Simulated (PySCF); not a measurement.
**Computed vibrations of [Dy(NC)2]+**

[Dy(NC)2]+ (singlet in the valence; each metal's 4f electrons, 9 of them, lie in its core potential, out of spins and levels). PySCF 2.14.0, RKS PBE0, Dy lcecp-1-SVP with ECP55, N def2-SVP, C def2-SVP; non-relativistic Hamiltonian with scalar-relativistic core potentials where named; density fitting; no spin-orbit coupling. Central differences of gradients.

```xyz
5

Dy    0.0000    0.0000   -0.3625
N     1.7365    0.0000    0.8192
C     2.7081    0.0000    1.5198
N    -1.7365    0.0000    0.8192
C    -2.7081    0.0000    1.5198
```

Run from Python with OMP_NUM_THREADS=2. Where DIIS fails, smearing, a level shift and second-order steps follow.
It took 25 s on 2 threads of Arm Neoverse V2, with other jobs on the host.

What are the harmonic wavenumbers and infrared intensities?

Modes are labelled in C2v; negative numbers are unstable modes, those under 60 cm⁻¹ near the noise; a finer grid moves soft modes by up to 10 cm⁻¹.
```json
{"cm⁻¹": "62", "km/mol": "6.2", "symmetry": "a1"}
{"cm⁻¹": "145", "km/mol": "0.0", "symmetry": "a2"}
{"cm⁻¹": "149", "km/mol": "1.3", "symmetry": "b2"}
{"cm⁻¹": "149", "km/mol": "9.7", "symmetry": "b1"}
{"cm⁻¹": "201", "km/mol": "6.4", "symmetry": "a1"}
{"cm⁻¹": "479", "km/mol": "182.8", "symmetry": "b2"}
{"cm⁻¹": "483", "km/mol": "40.7", "symmetry": "a1"}
{"cm⁻¹": "2056", "km/mol": "1203.9", "symmetry": "b2"}
{"cm⁻¹": "2088", "km/mol": "341.5", "symmetry": "a1"}
```

Is this a minimum?

Yes. Ideal gas at 298.15 K and 1 bar: S = 367.2 J/(mol K), Cp = 84.0 J/(mol K), H − H(0 K) = 19.9 kJ/mol (rigid rotor, harmonic modes, spin degeneracy alone, that of the 4f electrons in the core included).

An lcecp potential fixes the number of 4f electrons, so in runs with it no electron can move into or out of that shell.
